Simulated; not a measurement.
Start from `C[N](C)[Sn]([OH])([N](C)C)[N](C)C` and change one atom or group to get `C[N](C)[Sn]([F])([N](C)C)[N](C)C`.

PBE0-D4/def2-TZVP geometries, multiplicity 1. Each molecule was computed in one conformer, which needn't be the lowest.

Elements past krypton have def2 core potentials.

```json
{"property": "HOMO–LUMO gap (B3LYP/def2-TZVPP) / eV", "`C[N](C)[Sn]([OH])([N](C)C)[N](C)C`": "5.11"}
{"property": "HOMO–LUMO gap (PBE0/def2-TZVPP) / eV", "`C[N](C)[Sn]([OH])([N](C)C)[N](C)C`": "5.62"}
{"property": "LUMO energy (PBE0/def2-TZVPP) / eV", "`C[N](C)[Sn]([OH])([N](C)C)[N](C)C`": "-0.35"}
{"property": "HOMO–LUMO gap (ωB97M-V/def2-TZVPP) / eV", "`C[N](C)[Sn]([OH])([N](C)C)[N](C)C`": "9.70"}
{"property": "HOMO energy (PBE0/def2-TZVPP) / eV", "`C[N](C)[Sn]([OH])([N](C)C)[N](C)C`": "-5.97"}
{"property": "HOMO energy (PBE/def2-TZVPP) / eV", "`C[N](C)[Sn]([OH])([N](C)C)[N](C)C`": "-4.68"}
```

Task: Give the same properties after the change, and the shifts. (Best estimate.)

Result: Computed: 
```
                               property  `C[N](C)[Sn]([F])([N](C)C)[N](C)C`  shift
  HOMO–LUMO gap (B3LYP/def2-TZVPP) / eV                                5.19   0.08
   HOMO–LUMO gap (PBE0/def2-TZVPP) / eV                                5.71   0.09
     LUMO energy (PBE0/def2-TZVPP) / eV                               -0.50  -0.15
HOMO–LUMO gap (ωB97M-V/def2-TZVPP) / eV                                9.96   0.26
     HOMO energy (PBE0/def2-TZVPP) / eV                               -6.21  -0.24
      HOMO energy (PBE/def2-TZVPP) / eV                               -4.90  -0.22
```

With PBE0 the HOMO falls by 0.24 eV and the LUMO falls by 0.15 eV, so the gap widens by about 0.09 eV. PBE moves the HOMO by -0.22 eV and ωB97M-V by -0.25 eV.

B3LYP here is the variant with VWN-RPA as its local correlation; programs differ in this.

Positive LUMOs are unbound, so they and the gaps depend on the basis.

Wall times of runs on species here (29 to 30 atoms): PBE0-D4/def2-TZVPP single point (2 runs), 2.3 to 3.3 s each; B97M-V/def2-TZVPP single point (2 runs), 3.2 to 5 s each; wB97M-V/def2-TZVPP single point (2 runs), 4.5 to 8.5 s each; PBE0-D4/def2-TZVP relaxation (2 runs), 35 to 38 s each. They ran on one NVIDIA H100 GPU, with 11 threads of AMD EPYC 7R13. The hosts were shared, and the program was a development build.
